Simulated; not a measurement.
Species: the plutonium ion Pu3+. Configuration: [Rn] 5f4.5 7s0.5 (fractional occupations, a model configuration).

Method: Dirac Kohn-Sham, PBEsol, spin-unpolarised, spherical densities, point nucleus; open shells fill j = l - 1/2 first; computed with a radial shooting solver on a logarithmic mesh with Libxc functionals.

Energy parts (eV):
part                       energy
total                  -807725.26
kinetic                1003721.66
electron-nucleus      -2095789.86
Hartree                 297682.39
exchange-correlation    -13339.46

Orbitals (lengths in bohr, moments of r in powers of bohr; <r^-3> diverges for s and p1/2; r(max) is where P^2 peaks):
1s1/2: occ. 2; eigenvalue (eV) -122094.4; r(max) 0.007796; small-component weight 1.34e-01
2s1/2: occ. 2; eigenvalue (eV) -23012.00; r(max) 0.04694; small-component weight 3.18e-02
2p1/2: occ. 2; eigenvalue (eV) -22199.99; r(max) 0.03331; small-component weight 3.19e-02
2p3/2: occ. 4; eigenvalue (eV) -17937.18; <r^-3> 38200; r(max) 0.04251; small-component weight 2.67e-02
3s1/2: occ. 2; eigenvalue (eV) -5870.328; r(max) 0.1326; small-component weight 1.09e-02
3p1/2: occ. 2; eigenvalue (eV) -5502.488; r(max) 0.1227; small-component weight 1.09e-02
3p3/2: occ. 4; eigenvalue (eV) -4514.675; <r^-3> 9563; r(max) 0.1409; small-component weight 9.36e-03
3d3/2: occ. 4; eigenvalue (eV) -3939.511; <r^-3> 1706; r(max) 0.1082; small-component weight 9.25e-03
3d5/2: occ. 6; eigenvalue (eV) -3741.640; <r^-3> 1296; r(max) 0.1130; small-component weight 8.88e-03
4s1/2: occ. 2; eigenvalue (eV) -1535.631; r(max) 0.2949; small-component weight 4.00e-03
4p1/2: occ. 2; eigenvalue (eV) -1369.163; r(max) 0.2907; small-component weight 3.90e-03
4p3/2: occ. 4; eigenvalue (eV) -1108.697; <r^-3> 2553; r(max) 0.3259; small-component weight 3.31e-03
4d3/2: occ. 4; eigenvalue (eV) -845.8491; <r^-3> 429.4; r(max) 0.3133; small-component weight 3.10e-03
4d5/2: occ. 6; eigenvalue (eV) -798.3140; <r^-3> 317.2; r(max) 0.3233; small-component weight 2.96e-03
4f5/2: occ. 6; eigenvalue (eV) -452.4135; <r^-3> 79.39; r(max) 0.2734; small-component weight 2.62e-03
4f7/2: occ. 8; eigenvalue (eV) -439.7921; <r^-3> 74.08; r(max) 0.2777; small-component weight 2.56e-03
5s1/2: occ. 2; eigenvalue (eV) -366.5093; r(max) 0.6091; small-component weight 1.32e-03
5p1/2: occ. 2; eigenvalue (eV) -300.8438; r(max) 0.6255; small-component weight 1.22e-03
5p3/2: occ. 4; eigenvalue (eV) -237.3595; <r^-3> 619.8; r(max) 0.6978; small-component weight 1.01e-03
5d3/2: occ. 4; eigenvalue (eV) -141.5500; <r^-3> 87.15; r(max) 0.7497; small-component weight 8.14e-04
5d5/2: occ. 6; eigenvalue (eV) -132.0797; <r^-3> 63.42; r(max) 0.7731; small-component weight 7.68e-04
6s1/2: occ. 2; eigenvalue (eV) -77.4962; r(max) 1.285; small-component weight 3.29e-04
6p1/2: occ. 2; eigenvalue (eV) -57.9581; r(max) 1.395; small-component weight 2.67e-04
6p3/2: occ. 4; eigenvalue (eV) -47.0129; <r^-3> 103.4; r(max) 1.584; small-component weight 2.07e-04
5f5/2: occ. 4.5; eigenvalue (eV) -31.3685; <r^-3> 7.777; r(max) 0.9686; small-component weight 3.78e-04
5f7/2: occ. 0; eigenvalue (eV) -30.1950; <r^-3> 7.087; r(max) 0.9871; small-component weight 3.62e-04
6d3/2: occ. 0; eigenvalue (eV) -24.6113; <r^-3> 9.150; r(max) 2.036; small-component weight 1.12e-04
6d5/2: occ. 0; eigenvalue (eV) -23.6288; <r^-3> 6.584; r(max) 2.112; small-component weight 1.04e-04
7s1/2: occ. 0.5; eigenvalue (eV) -23.3920; r(max) 2.907; small-component weight 7.23e-05
7p1/2: occ. 0; eigenvalue (eV) -18.5010; r(max) 3.335; small-component weight 5.60e-05
7p3/2: occ. 0; eigenvalue (eV) -16.4861; <r^-3> 19.98; r(max) 3.741; small-component weight 4.72e-05
6f5/2: occ. 0; eigenvalue (eV) -9.6459; <r^-3> 0.4453; r(max) 4.316; small-component weight 3.06e-05
6f7/2: occ. 0; eigenvalue (eV) -9.5775; <r^-3> 0.4300; r(max) 4.368; small-component weight 3.07e-05

The highest occupied level is 7s1/2 at -23.392 eV. The configuration is held as typed, so some empty levels lie below it. Summed over all electrons, <r^2> = 54.61 bohr^2, which gives a Langevin (diamagnetic) susceptibility term of -43.3 x 10^-6 cm^3/mol. The density falls to 0.001 e/bohr^3 at r = 3.87 bohr.

Cost: the calculation behind this took 0.27 s on one thread (processor not recorded).
